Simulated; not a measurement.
No+, 101 electrons, occupied as [Rn] 5f12.5 6d1 7s1.5 (fractional occupations, a model configuration). Calculated with a radial shooting solver on a logarithmic mesh with Libxc functionals: Dirac Kohn-Sham, BLYP, spin-unpolarised, spherical densities, finite nucleus; open shells fill j = l - 1/2 first; Fermi nuclear charge, rms radius 5.9 fm (estimated from 0.836 A^(1/3) + 0.57 fm).

Radial electron density D(r) = 4 pi r^2 rho(r):

r (bohr)   D(r) (e/bohr)
0.0009263          37.61
0.001266           53.62
0.001743           74.93
0.002381           100.1
0.003279           128.0
0.004479           152.6
0.006169           167.8
0.008427           167.3
0.01161            154.1
0.01586            145.9
0.02183            162.4
0.02983            194.2
0.04075            198.6
0.05612            169.9
0.07667            176.9
0.1056             201.0
0.1442             154.2
0.1986             137.5
0.2714             146.9
0.3737             81.04
0.5105             55.31
0.7031             48.24
0.9605             28.67
1.323              15.03
1.807              6.209
2.469              2.148
3.4               0.8252
4.645             0.2381
6.396            0.02733
8.738          0.0009793

D(r) has 5 maxima, at r = 0.00712, 0.0361, 0.102, 0.247, 0.536 bohr, and minima at 0.0155, 0.0633, 0.178, 0.527 bohr, inside which lie 2.13, 10.74, 30.25, 64.97 electrons.

Timing: the calculation behind this took 0.28 s of wall time on one thread of Arm Neoverse N1. The host was shared with other jobs, which can slow a run.
